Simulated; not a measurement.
Values are calculated unless marked as measured or tabulated.
Ac I, 89 electrons, occupied as [Rn] 6d1 7s2. Code: a radial shooting solver on a logarithmic mesh with Libxc functionals. Model: scalar-relativistic Kohn-Sham, r2SCAN, spin-polarised, spherical densities, finite nucleus; open shells are filled with parallel spins first (spin-orbit coupling, left out, can overturn this in heavy ions); meta-GGA in the generalised Kohn-Sham scheme; Fermi nuclear charge, rms radius 5.6697 fm.

Normalised radial functions P(r) = r R(r), r in bohr:

r,6s up,6p up
0.001485,0.0729,0.0033
0.001743,0.0800,0.0043
0.002045,0.0872,0.0055
0.0024,0.0945,0.0072
0.002817,0.1016,0.0092
0.003332,0.1084,0.0120
0.00391,0.1139,0.0154
0.004588,0.1178,0.0197
0.005385,0.1194,0.0250
0.006319,0.1180,0.0317
0.007415,0.1126,0.0399
0.008702,0.1023,0.0498
0.01029,0.0851,0.0621
0.01208,0.0620,0.0757
0.01418,0.0319,0.0909
0.01664,-0.0047,0.1070
0.01952,-0.0464,0.1229
0.02291,-0.0903,0.1370
0.02688,-0.1316,0.1466
0.0318,-0.1653,0.1484
0.03732,-0.1801,0.1385
0.0438,-0.1701,0.1135
0.05139,-0.1295,0.0714
0.06031,-0.0577,0.0127
0.07078,0.0382,-0.0577
0.08306,0.1407,-0.1289
0.09825,0.2260,-0.1868
0.1153,0.2542,-0.2060
0.1353,0.2064,-0.1739
0.1588,0.0799,-0.0858
0.1863,-0.0971,0.0442
0.2187,-0.2661,0.1811
0.2566,-0.3545,0.2759
0.3035,-0.3001,0.2798
0.3562,-0.1033,0.1719
0.418,0.1731,-0.0229
0.4906,0.4206,-0.2424
0.5757,0.5266,-0.4041
0.6756,0.4248,-0.4356
0.7928,0.1301,-0.3071
0.9378,-0.2877,-0.0291
1.101,-0.6566,0.2958
1.291,-0.8919,0.5906
1.516,-0.9478,0.7831
1.779,-0.8440,0.8394
2.087,-0.6451,0.7706
2.449,-0.4258,0.6190
2.897,-0.2345,0.4299
3.4,-0.1129,0.2676
3.99,-0.0467,0.1483
4.682,-0.0161,0.0717
5.495,-0.0045,0.0296
6.448,-0.0010,0.0101
7.567,-0.0002,0.0027
8.951,0.0000,0.0005
10.5,0.0000,0.0001
12.33,0.0000,0.0000
14.47,0.0000,0.0000

6s up: eigenvalue -41.652 eV, 5 radial nodes at r = 0.0163, 0.0666, 0.171, 0.379, 0.837 bohr, <r> = 1.61 bohr, 90 % of the charge inside 2.30 bohr. 6p up: eigenvalue -20.991 eV, 4 radial nodes at r = 0.0622, 0.177, 0.411, 0.952 bohr, <r> = 1.99 bohr, 90 % of the charge inside 2.88 bohr.

The run behind this took 0.24 s of wall time on one thread of Intel Xeon 6975P-C. The host was shared with other jobs.
